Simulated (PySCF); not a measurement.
A series of related molecules.

All values: PBE0/pcSseg-1 (PySCF) at GFN2-xTB geometries, gas phase, one conformer each.

Question: Rank by the lowest IAO charge on any atom, lowest value first.
A. `CCO[Si](O)(O)[C@H]1CCN1`
B. `C1N[C@H]([SiH]2OCCO2)C1`
C. `C1[Si@](OC1)([C@H]1NCC1)O`
D. `C[SiH2]O[Si@@H](O)[C@H]1CCN1`

Answer: D (-0.885 e), A (-0.802 e), C (-0.787 e), B (-0.649 e).

Question: Rank by LUMO energy, highest first.
A. `CCO[Si@@H](O)[C@H]1C[SiH2]N1`
B. `CCO[SiH2][C@@H]1CCN1`
C. `CCO[Si@@H](O)[C@@H]1CCN1`
D. `O=CCO[Si@@H](O)[C@H]1CCN1`
E. `CCO[Si](O)(O)[C@H]1CCN1`
F. `C[SiH2]O[Si@@H](O)[C@H]1CCN1`

Answer: C (1.12 eV), E (0.89 eV), F (0.77 eV), B (0.61 eV), A (0.05 eV), D (-0.58 eV).

Question: Rank by HOMO–LUMO gap, highest first.
A. `O=CCO[Si@@H](O)[C@H]1CCN1`
B. `O[Si@@]1([C@@H]2CCN2)CCO1`
C. `C=CO[Si@@H](O)[C@@H]1CCN1`
D. `CCO[Si@@H](O)[C@H]1C[SiH2]N1`
E. `N1[C@H](CC1)[Si](OCC)(O)O`

Answer: B (7.55 eV), C (7.28 eV), E (6.82 eV), D (6.32 eV), A (5.88 eV).

All values together:

```
                      SMILES                          change      formula  μ (D)  HOMO (eV)  LUMO (eV)  lowest IAO charge (e)  highest IAO charge (e)  lowest Hirshfeld charge (e)  highest Hirshfeld charge (e)
    CCO[Si@@H](O)[C@@H]1CCN1                          parent   C5H13NO2Si   1.47      -6.38       1.12             -0.811 (O)             +1.335 (Si)                   -0.317 (O)                   +0.441 (Si)
O[Si@@H](OC[SiH3])[C@H]1CCN1                C replaced by Si  C4H13NO2Si2   1.81      -6.42       0.85             -0.813 (O)             +1.329 (Si)                   -0.309 (O)                   +0.440 (Si)
   C=CO[Si@@H](O)[C@@H]1CCN1            C-C bond made double   C5H11NO2Si   2.49      -6.51       0.76             -0.804 (O)             +1.329 (Si)                   -0.308 (O)                   +0.452 (Si)
     CCO[Si](O)(O)[C@H]1CCN1          H on Si replaced by OH   C5H13NO3Si   1.20      -5.92       0.89             -0.802 (O)             +1.564 (Si)                   -0.321 (O)                   +0.518 (Si)
CCO[Si@@H](O)[C@H]1C[SiH2]N1                C replaced by Si  C4H13NO2Si2   0.64      -6.27       0.05             -0.800 (O)             +1.318 (Si)                   -0.310 (O)                   +0.443 (Si)
   O=CCO[Si@@H](O)[C@H]1CCN1             CH2 replaced by C=O   C5H11NO3Si   2.75      -6.46      -0.58             -0.796 (O)             +1.342 (Si)                   -0.311 (O)                   +0.454 (Si)
C[SiH2]O[Si@@H](O)[C@H]1CCN1                C replaced by Si  C4H13NO2Si2   1.43      -6.06       0.77             -0.885 (O)             +1.297 (Si)                   -0.310 (O)                   +0.452 (Si)
   O[Si@@]1([C@@H]2CCN2)CCO1  ring closed by a new Si-C bond   C5H11NO2Si   3.65      -6.69       0.86             -0.787 (O)             +1.423 (Si)                   -0.313 (O)                   +0.479 (Si)
    C1C[C@@H]([SiH]2OCCO2)N1   ring closed by a new O-C bond   C5H11NO2Si   1.49      -6.20       0.61             -0.649 (O)             +1.291 (Si)                   -0.245 (O)                   +0.464 (Si)
        CCO[SiH2][C@@H]1CCN1  terminal O group replaced by H    C5H13NOSi   0.98      -6.11       0.61             -0.638 (O)             +0.965 (Si)                   -0.224 (O)                   +0.378 (Si)
```

Conformers: `[CH3:1][CH2:2][O:3][Si@@H:4]([OH:5])[C@@H:6]1[CH2:7][CH2:8][NH:9]1` with C1–C2–O3–Si4 -174°, C2–O3–Si4–O5 54°, O3–Si4–O5–H 154°, O3–Si4–C6–C7 -64°, Si4–C6–C7–C8 -123°, C6–C7–C8–N9 13°, C7–C8–N9–C6 -13°, Si4–C6–N9–C8 133°; `[OH:1][Si@@H:2]([O:3][CH2:4][SiH3:5])[C@H:6]1[CH2:7][CH2:8][NH:9]1` with H–O1–Si2–O3 -153°, O1–Si2–O3–C4 -55°, Si2–O3–C4–Si5 92°, O1–Si2–C6–C7 -55°, Si2–C6–C7–C8 122°, C6–C7–C8–N9 -12°, C7–C8–N9–C6 12°, Si2–C6–N9–C8 -132°; `[CH2:1]=[CH:2][O:3][Si@@H:4]([OH:5])[C@@H:6]1[CH2:7][CH2:8][NH:9]1` with C1–C2–O3–Si4 -6°, C2–O3–Si4–O5 56°, O3–Si4–O5–H 149°, O3–Si4–C6–C7 -62°, Si4–C6–C7–C8 -122°, C6–C7–C8–N9 11°, C7–C8–N9–C6 -11°, Si4–C6–N9–C8 131°; `[CH3:1][CH2:2][O:3][Si:4]([OH:5])([OH:6])[C@H:7]1[CH2:8][CH2:9][NH:10]1` with C1–C2–O3–Si4 -78°, C2–O3–Si4–O5 -129°, O3–Si4–O5–H -51°, O3–Si4–O6–H -152°, O3–Si4–C7–C8 -91°; `[CH3:1][CH2:2][O:3][Si@@H:4]([OH:5])[C@H:6]1[CH2:7][SiH2:8][NH:9]1` with C1–C2–O3–Si4 -173°, C2–O3–Si4–O5 52°, O3–Si4–O5–H 159°, O3–Si4–C6–C7 175°, Si4–C6–C7–Si8 111°, C6–C7–Si8–N9 6°, C7–Si8–N9–C6 -7°, Si4–C6–N9–Si8 -110°; `[O:1]=[CH:2][CH2:3][O:4][Si@@H:5]([OH:6])[C@H:7]1[CH2:8][CH2:9][NH:10]1` with O1–C2–C3–O4 -10°, C2–C3–O4–Si5 112°, C3–O4–Si5–O6 -156°, O4–Si5–O6–H -12°, O4–Si5–C7–C8 -52°, Si5–C7–C8–C9 125°, C7–C8–C9–N10 -11°, C8–C9–N10–C7 12°; `[CH3:1][SiH2:2][O:3][Si@@H:4]([OH:5])[C@H:6]1[CH2:7][CH2:8][NH:9]1` with C1–Si2–O3–Si4 -34°, Si2–O3–Si4–O5 75°, O3–Si4–O5–H 60°, O3–Si4–C6–C7 73°, Si4–C6–C7–C8 102°, C6–C7–C8–N9 15°, C7–C8–N9–C6 -15°, Si4–C6–N9–C8 -102°; `[OH:1][Si@@:2]1([C@@H:3]2[CH2:4][CH2:5][NH:6]2)[CH2:7][CH2:8][O:9]1` with H–O1–Si2–C3 0°, O1–Si2–C3–C4 90°, Si2–C3–C4–C5 -122°, C3–C4–C5–N6 11°, C4–C5–N6–C3 -12°, O1–Si2–C7–C8 110°; `[CH2:1]1[CH2:2][C@@H:3]([SiH:4]2[O:5][CH2:6][CH2:7][O:8]2)[NH:9]1` with C2–C3–Si4–O5 100°, N9–C1–C2–C3 -17°, C1–C2–C3–Si4 -101°, C3–Si4–O5–C6 138°, Si4–O5–C6–C7 -23°; `[CH3:1][CH2:2][O:3][SiH2:4][C@@H:5]1[CH2:6][CH2:7][NH:8]1` with C1–C2–O3–Si4 -60°, C2–O3–Si4–C5 -58°, O3–Si4–C5–C6 -73°, Si4–C5–C6–C7 -103°, C5–C6–C7–N8 -14°, C6–C7–N8–C5 15°, Si4–C5–N8–C7 102°.

Question: Give the shifts from the parent, `CCO[Si@@H](O)[C@@H]1CCN1`.

Answer: 
| SMILES | change in μ (D) | change in HOMO (eV) | change in LUMO (eV) |
| --- | --- | --- | --- |
| O[Si@@H](OC[SiH3])[C@H]1CCN1 | +0.34 | -0.04 | -0.27 |
| C=CO[Si@@H](O)[C@@H]1CCN1 | +1.02 | -0.13 | -0.36 |
| CCO[Si](O)(O)[C@H]1CCN1 | -0.27 | +0.46 | -0.23 |
| CCO[Si@@H](O)[C@H]1C[SiH2]N1 | -0.83 | +0.11 | -1.07 |
| O=CCO[Si@@H](O)[C@H]1CCN1 | +1.28 | -0.08 | -1.70 |
| C[SiH2]O[Si@@H](O)[C@H]1CCN1 | -0.04 | +0.32 | -0.35 |
| O[Si@@]1([C@@H]2CCN2)CCO1 | +2.18 | -0.31 | -0.26 |
| C1C[C@@H]([SiH]2OCCO2)N1 | +0.02 | +0.18 | -0.51 |
| CCO[SiH2][C@@H]1CCN1 | -0.49 | +0.27 | -0.51 |

Time and hardware: 10 timed runs behind this (PBE0/pcSseg-1 NMR shielding; inputs of 20 to 23 atoms) took 76 s to 1.7 min of wall time each (median 88 s), on one thread of Intel Xeon at 2.7 GHz. The hosts were shared, so the times are rough.
